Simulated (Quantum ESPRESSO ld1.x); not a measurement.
Species: the mendelevium ion Md34+. Configuration: [Kr] 4d10 4f14 5s2 5p5. Calculated with ld1.x of Quantum ESPRESSO 7.5: Dirac Kohn-Sham, relativistic LDA (MacDonald-Vosko exchange, VWN5 correlation), spin-unpolarised, spherical densities, point nucleus; open shells fill j = l - 1/2 first.

Normalised radial functions P(r) = r R(r) (large component), r in bohr:

```
   r/bohr * 4f7/2, o 5d5/2 (the largest magnitude, 1.92, reaches the edge; | marks zero, & curves that meet)
 0.001845                             &
 0.002403                             &
 0.003129                             &
 0.004042                             &
 0.005263                             &
 0.006853                             &
 0.008923                             &
  0.01162                             &
  0.01501                             *o
  0.01954                             *o
  0.02545                             * o
  0.03314                             |*  o
   0.0428                             |*    o
  0.05574                             |  *    o
  0.07258                             |    *    o
   0.0945                             |        &
   0.1231                             |   o          *
    0.159                        o    |                    *
    0.207                 o           |                         *
   0.2695                 o           |                          *
   0.3509                           o |                     *
    0.457                             |            o*
   0.5903                             |      *              o
   0.7686                             | *              o
    1.001                             *       o
    1.303                             * o
    1.697                             &
```

4f7/2: eigenvalue -1600.3 eV, 0 radial nodes, <r> = 0.294 bohr, 90 % of the charge inside 0.447 bohr. 5d5/2 (empty): eigenvalue -1030.2 eV, 2 radial nodes at r = 0.139, 0.362 bohr, <r> = 0.619 bohr, 90 % of the charge inside 0.874 bohr.

The run behind this needed 0.78 s (wall time) on one thread of Intel Xeon at 2.6 GHz. The host was shared with other jobs.
